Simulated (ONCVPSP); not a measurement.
# tungsten (W): ONCV pseudisation with PBE, scalar-relativistic reference atom.

ONCVPSP 4.0.1 input, shortened (lines: element, Z, core and valence counts, functional; n l f; lmax; l rc ep ncon nbas qcut; lloc lpopt rc5 dvloc0; l nproj debl; icmod fcfact rcfact), PBE, scalar-relativistic:

```
  W 74.00    9    5        4      upf
    1    0    2.00
    2    0    2.00
    2    1    6.00
    3    0    2.00
    3    1    6.00
    3    2   10.00
    4    0    2.00
    4    1    6.00
    4    2   10.00
    4    3   13.00
    5    0    2.00
    5    1    6.00
    5    2    5.00
    6    0    2.00
    3
    0    2.00    0.00    3    7    4.80
    1    1.60    0.00    4    6    8.90
    2    2.50    0.00    4    9    6.00
    3    1.10    0.00    5    9   13.70
    4    5    0.80   -1.00
    0    2    0.40
    1    2    1.00
    2    3    2.40
    3    3    2.60
    0    0.00    0.00
```

All-electron outer shells of the reference configuration (PBE, scalar-relativistic, ld1.x):

| shell | level (eV) | outermost node (bohr) | outermost maximum (bohr) |
| --- | --- | --- | --- |
| 4d | -248.28 | 0.22 | 0.45 |
| 5s | -83.05 | 0.53 | 0.95 |
| 5p | -46.14 | 0.57 | 1.07 |
| 4f | -42.17 | – | 0.43 |
| 6s | -5.82 | 1.26 | 2.61 |
| 5d | -5.49 | 0.63 | 1.43 |

Problem. Does the generator finish with these settings?

Solution. No. ONCVPSP 4.0.1 stopped with "test_data: must have ncon+3 <= nbas <= ncon+5, l= 1": the input breaks a rule of the program on the basis size: nbas must lie between ncon + 3 and ncon + 5.

Timing: the ONCVPSP run behind this lasted 0.01 s of wall time on one thread (processor not recorded).
